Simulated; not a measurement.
System: SeO, charge 0, triplet. SeO (SMILES O=[Se], triplet).
B3LYP-D3(BJ)/def2-TZVP minimum from the program:
```xyz
2

O      0.0000     0.0000    -1.3342
Se     0.0000     0.0000     0.3139
```
Charge 0, spin multiplicity 3.

Quantity: atomisation energy (electronic, to ground-state atoms), in kJ/mol. UHF or UKS for unpaired electrons; spin-orbit terms are left out. Cores are frozen in correlated methods (noble-gas shells, and filled d and f shells in the p block). No relativity. CBS(X,Y): correlation extrapolated as X^-3, Hartree-Fock from the larger set (Q,5: extrapolated as (X+1)exp(-9√X)). A bracket is a step between two methods taken in the basis named. Double hybrids freeze cores in their MP2 part. The UHF reference of OSe (O=[Se], triplet) is spin-contaminated (<S^2> up to 0.07 over the pure value in the sets run). The determinant of OSe (O=[Se], triplet) is a saddle point of the SCF energy; a lower one exists, which strains HF and MP2.

CCSD(T)/CBS(cc-pVQZ,cc-pV5Z) + [CCSDT(Q) - CCSD(T)]/cc-pVQZ + [CCSDTQ - CCSDT(Q)]/cc-pVDZ gives 445.2 kJ/mol.

### Question
What does PBE/def2-TZVPD give here, and how do the other levels compare?

### Answer
PBE gives 511.4 kJ/mol, 66.2 kJ/mol above it. Differences of the others: r2SCAN/def2-TZVPD 25.0; B3LYP/def2-TZVPD 1.8; PBE0/def2-TZVPD -3.4; wB97M-V/def2-TZVPD -11.8; B2PLYP/def2-TZVPD 4.7; CCSD(T)/CBS(cc-pVQZ,cc-pV5Z) -3.1 kJ/mol.
